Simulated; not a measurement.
**C11Si11H28 rod of 4 cages (charge 0, multiplicity 1)**

Level of theory: PBE-D3(BJ)/def2-SVP.

```yaml
HOMO: -6.08 eV
dipole_moment: 3.12 D
LUMO: -0.98 eV
HOMO–LUMO gap: 5.10 eV
vertical ionisation energy (Delta-SCF): 7.77 eV
total_energy: -3617.3111 Ha
```

Bond lengths (Å): Si1–C2 1.904, Si1–C3 1.909, Si1–C4 1.898, Si1–H23 1.511, C2–Si5 1.897, C2–Si7 1.903, C2–H24 1.114, C3–Si6 1.898, C3–Si8 1.909, C3–Si9 1.900, C4–Si10 1.906, C4–Si11 1.902, C4–H25 1.115, Si5–C12 1.900, Si5–H26 1.509, Si5–H27 1.509, Si6–C12 1.901, Si6–H28 1.509, Si6–H29 1.509, Si7–C13 1.903, Si7–C14 1.894, Si7–H30 1.511, Si8–C13 1.904, Si8–C15 1.898, Si8–H31 1.511, Si9–C16 1.896, Si9–H32 1.509, Si9–H33 1.509, Si10–C14 1.896, Si10–C15 1.906, Si10–C19 1.896, Si11–C16 1.903, Si11–C20 1.897, Si11–H34 1.511, C12–Si17 1.900, C12–H35 1.113, C13–Si17 1.897, C13–H36 1.114, C14–H37 1.112, C14–H38 1.112, C15–Si18 1.902, C15–H39 1.115, C16–Si18 1.903, C16–H40 1.114, Si17–H41 1.509, Si17–H42 1.509, Si18–C22 1.897, Si18–H43 1.511, C19–Si21 1.898, C19–H44 1.112, C19–H45 1.112, C20–Si21 1.897, C20–H46 1.112, C20–H47 1.112, Si21–C22 1.897, Si21–H48 1.511, C22–H49 1.112, C22–H50 1.112. Angles (°): C2–Si1–C3 108.6, C2–Si1–C4 111.3, C2–Si1–H23 109.3, C3–Si1–C4 108.8, C3–Si1–H23 109.0, C4–Si1–H23 109.8, Si1–C2–Si5 110.6, Si1–C2–Si7 109.9, Si1–C2–H24 108.0, Si5–C2–Si7 111.0, Si5–C2–H24 108.5, Si7–C2–H24 108.7, Si1–C3–Si6 109.7, Si1–C3–Si8 108.5, Si1–C3–Si9 109.5, Si6–C3–Si8 109.7, Si6–C3–Si9 109.9, Si8–C3–Si9 109.5, Si1–C4–Si10 110.5, Si1–C4–Si11 111.1, Si1–C4–H25 107.8, Si10–C4–Si11 110.4, Si10–C4–H25 108.5, Si11–C4–H25 108.4, C2–Si5–C12 107.6, C2–Si5–H26 110.5, C2–Si5–H27 110.4, C12–Si5–H26 110.2, C12–Si5–H27 110.3, H26–Si5–H27 107.9, C3–Si6–C12 109.2, C3–Si6–H28 109.8, C3–Si6–H29 109.8, C12–Si6–H28 110.1, C12–Si6–H29 110.1, H28–Si6–H29 108.0, C2–Si7–C13 106.9, C2–Si7–C14 109.8, C2–Si7–H30 109.8, C13–Si7–C14 109.8, C13–Si7–H30 109.8, C14–Si7–H30 110.5, C3–Si8–C13 108.6, C3–Si8–C15 108.8, C3–Si8–H31 109.0, C13–Si8–C15 111.3, C13–Si8–H31 109.3, C15–Si8–H31 109.8, C3–Si9–C16 109.2, C3–Si9–H32 109.5, C3–Si9–H33 109.5, C16–Si9–H32 110.4, C16–Si9–H33 110.4, H32–Si9–H33 107.8, C4–Si10–C14 109.4, C4–Si10–C15 106.5, C4–Si10–C19 109.8, C14–Si10–C15 109.4, C14–Si10–C19 111.9, C15–Si10–C19 109.8, C4–Si11–C16 107.0, C4–Si11–C20 110.0, C4–Si11–H34 109.9, C16–Si11–C20 110.0, C16–Si11–H34 109.7, C20–Si11–H34 110.2, Si5–C12–Si6 110.1, Si5–C12–Si17 110.5, Si5–C12–H35 108.9, Si6–C12–Si17 110.1, Si6–C12–H35 108.4, Si17–C12–H35 108.9, Si7–C13–Si8 109.9, Si7–C13–Si17 111.0, Si7–C13–H36 108.7, Si8–C13–Si17 110.6, Si8–C13–H36 108.0, Si17–C13–H36 108.5, Si7–C14–Si10 111.7, Si7–C14–H37 109.5, Si7–C14–H38 109.5, Si10–C14–H37 109.5, Si10–C14–H38 109.5, H37–C14–H38 107.0, Si8–C15–Si10 110.5, Si8–C15–Si18 111.1, Si8–C15–H39 107.8, Si10–C15–Si18 110.4, Si10–C15–H39 108.5, Si18–C15–H39 108.4, Si9–C16–Si11 110.7, Si9–C16–Si18 110.7, Si9–C16–H40 108.1, Si11–C16–Si18 110.0, Si11–C16–H40 108.6, Si18–C16–H40 108.6, C12–Si17–C13 107.6, C12–Si17–H41 110.2, C12–Si17–H42 110.3, C13–Si17–H41 110.5, C13–Si17–H42 110.4, H41–Si17–H42 107.9, C15–Si18–C16 107.0, C15–Si18–C22 110.0, C15–Si18–H43 109.9, C16–Si18–C22 110.0, C16–Si18–H43 109.7, C22–Si18–H43 110.2, Si10–C19–Si21 111.8, Si10–C19–H44 109.1, Si10–C19–H45 109.1, Si21–C19–H44 109.9, Si21–C19–H45 109.9, H44–C19–H45 106.8, Si11–C20–Si21 111.4, Si11–C20–H46 109.3, Si11–C20–H47 109.3, Si21–C20–H46 110.0, Si21–C20–H47 109.9, H46–C20–H47 106.8, C19–Si21–C20 108.2, C19–Si21–C22 108.2, C19–Si21–H48 110.7, C20–Si21–C22 108.2, C20–Si21–H48 110.7, C22–Si21–H48 110.7, Si18–C22–Si21 111.4, Si18–C22–H49 109.3, Si18–C22–H50 109.3, Si21–C22–H49 110.0, Si21–C22–H50 109.9, H49–C22–H50 106.8.
Charge 0, spin multiplicity 1.
